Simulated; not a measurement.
Ideal-gas functions of C2H4GeS (`C1=[CH][GeH2][S]1`) at 600 K and 1 bar, from a frequency run at PBE0-D4/def2-TZVP.

Molar mass 132.73 g/mol, point group Cs (symmetry number 1), electronic degeneracy 1, moments of inertia 73.829, 144.39, 211.766 u Å². Harmonic wavenumbers (cm⁻¹, unscaled): 263, 359, 466, 516, 567, 662, 699, 719, 784, 869, 955, 1062, 1263, 1569, 2156, 2164, 3165, 3231.

Use S(trans) = R[1.5 ln M + 2.5 ln T − 1.1517]; rotational temperatures θ = 24.2544 K / I; S(rot) = R[ln(√π/σ · √(T³/θAθBθC)) + 1.5]; for each mode x = 1.438777 ν̃/T, S = R[x/(eˣ − 1) − ln(1 − e⁻ˣ)] and H = RT x/(eˣ − 1); 1 cm⁻¹ = 0.0119627 kJ/mol; R = 8.31446 J/(mol·K).

Q: By hand: the entropy, in J/(mol·K).

A: Translation 184.4. Rotation: θ = 0.3285, 0.168, 0.1145 K, giving 118.1. Vibration, mode by mode: 12.28, 9.81, 7.81, 7.05, 6.37, 5.29, 4.93, 4.74, 4.19, 3.57, 3.03, 2.48, 1.69, 0.94, 0.29, 0.29, 0.04, 0.03, in all 74.9. Electronic 0.0. Sum 377.4 J/(mol·K).

Q: By hand: H − E and G − E in kJ/mol, counted from the electronic energy.

A: Zero-point energy ½ × 21469 × 0.0119627 = 128.4; thermal vibration 27.2; translation, rotation and pV give 4 RT = 20.0. H − E = 175.6 kJ/mol, and G − E = 175.6 − 600 × 377.4/1000 = -50.8 kJ/mol.

Vibration gives 20 % of the entropy.

Wall times of runs on this molecule (8 atoms): PBE0-D4/def2-TZVP relaxation, 64 s; PBE0-D4/def2-TZVP vibrational analysis, 5.3 min. They ran on 2 threads of Intel Xeon Platinum 8259CL. The hosts were shared, and the program was a development build.
